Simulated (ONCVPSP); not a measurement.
Cutoff test, U, ONCV

U (Z = 92), optimised norm-conserving Vanderbilt (ONCV), made with ONCVPSP 4.0.1 (LDA (Perdew-Wang 92), scalar-relativistic). Core [Xe] 4f14 5d10, reference 5f3 6s2 6p6 6d1 (charge +2). Waves: 6s: rc 2.00 bohr, ncon 4, nbas 7, qcut 4.6 1/bohr, 2 projectors, debl 1.3 Ha; 6p: rc 2.55 bohr, ncon 3, nbas 6, qcut 4.3 1/bohr, 1 projector; 6d: rc 3.55 bohr, ncon 4, nbas 9, qcut 3.9 1/bohr, 2 projectors, debl 3.6 Ha; 5f: rc 1.25 bohr, ncon 5, nbas 9, qcut 10.4 1/bohr, local. Local part: the f channel. Core correction: Teter function, fcfact 4.25, rcfact 1.

In the s channel the program set the typed energies aside and used -2.252, 0.250 Ha.

Problem. For each optimised wave give the share of its norm inside rc, the residual kinetic energy above qcut (Ha) and the cutoffs (Ha) for errors of 10, 1, 0.1 and 0.01 mHa per electron.

Solution.

```
         wave  norm inside rc  residual KE  10 mHa  1 mHa  0.1 mHa  0.01 mHa
           6s           0.875      1.2e-03     8.1   11.6     28.9      36.7
s projector 2           0.058      1.2e-03     7.7   11.0     29.0      39.1
           6p           0.888      1.4e-05     3.5    4.6      6.1      12.5
           6d           0.812      6.1e-07     3.5    4.8      5.8       6.7
d projector 2           0.131      9.4e-05     5.6    6.5      7.9      23.0
           5f           0.456      9.5e-04    43.6   54.1    173.7     211.7
```

The occupied waves need 54 Ha and 174 Ha for 1 and 0.1 mHa. Note: ghosts flagged at negative energy: s at -146.0 eV, p at -115.6 eV; GHOST(+) flagged for d at 65.1 eV. A true bound ghost makes a file unfit for plane-wave use.

Timing: the ONCVPSP run behind this took 3.9 s (wall time) on one thread (processor not recorded).
